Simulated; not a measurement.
The radon ion Rn77+, 9 electrons, occupied as [He] 2s2 2p5 (the NIST ground configuration). Method: Dirac Kohn-Sham, OLYP, spin-unpolarised, spherical densities, point nucleus; open shells fill j = l - 1/2 first; computed with a radial shooting solver on a logarithmic mesh with Libxc functionals.

Normalised radial functions P(r) = r R(r) (large component), r in bohr:

r          1s1/2    2s1/2
0.001351  2.9815   1.1922
0.001787  3.5713   1.4165
0.002365  4.2264   1.6567
0.003154  4.9427   1.9026
0.004173  5.6327   2.1099
0.005521  6.2411   2.2374
0.007306  6.6629   2.2166
0.009666  6.7723   1.9606
0.01279   6.4509   1.3793
0.01692   5.6401   0.4155
0.02239   4.4036  -0.8954
0.02963   2.9613  -2.3569
0.0392    1.6349  -3.5877
0.05228   0.6758  -4.1285
0.06917   0.2016  -3.6801
0.09153   0.0380  -2.4918
0.1211    0.0039  -1.2080
0.1602    0.0002  -0.3835
0.212     0.0000  -0.0703

1s1/2: eigenvalue -106589 eV, 0 radial nodes, <r> = 0.0150 bohr, 90 % of the charge inside 0.0276 bohr. 2s1/2: eigenvalue -25431 eV, 1 radial node at r = 0.0186 bohr, <r> = 0.0613 bohr, 90 % of the charge inside 0.0963 bohr.

The run behind this took 0.06 s (wall time) on one thread (processor not recorded).
